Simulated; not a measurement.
Results of a calculation; reference values are marked as such.
Md37+, 64 electrons, occupied as [Kr] 4d10 4f14 5s2 5p2 (the NIST ground configuration).

Level of theory: scalar-relativistic Kohn-Sham, LDA (Slater exchange, Perdew-Wang correlation), spin-polarised, spherical densities, point nucleus; open shells are filled with parallel spins first (spin-orbit coupling, left out, can overturn this in heavy ions) (a radial shooting solver on a logarithmic mesh with Libxc functionals).

Energy parts (eV):
part                       energy
total                  -951527.51
kinetic                1180337.35
electron-nucleus      -2382825.57
Hartree                 264386.31
exchange-correlation    -13425.60

Orbitals (lengths in bohr, moments of r in powers of bohr):
orbital,occ.,eigenvalue (eV),<r>
1s up,1,-147843.1,0.01177
1s down,1,-147842.1,0.01177
2s up,1,-29686.81,0.04939
2s down,1,-29686.23,0.04939
2p up,3,-23936.53,0.04750
2p down,3,-23935.77,0.04750
3s up,1,-8603.444,0.1277
3s down,1,-8602.824,0.1277
3p up,3,-7040.874,0.1344
3p down,3,-7040.216,0.1344
3d up,5,-5896.137,0.1228
3d down,5,-5895.509,0.1228
4s up,1,-3151.770,0.2720
4s down,1,-3150.784,0.2720
4p up,3,-2637.271,0.2964
4p down,3,-2636.142,0.2963
4d up,5,-2197.158,0.3039
4d down,5,-2195.892,0.3037
4f up,7,-1760.619,0.2891
4f down,7,-1759.376,0.2888
5s up,1,-1535.159,0.5150
5s down,1,-1529.729,0.5142
5p up,2,-1342.309,0.5622
5p down,0,-1336.293,0.5618

The highest occupied level is 5p up at -1342.3 eV. Summed over all electrons, <r^2> = 4.825 bohr^2, which gives a Langevin (diamagnetic) susceptibility term of -3.82 x 10^-6 cm^3/mol. Spin moment in Bohr magnetons: 2.

Time and hardware: the run behind this took 0.29 s on one thread (processor not recorded).
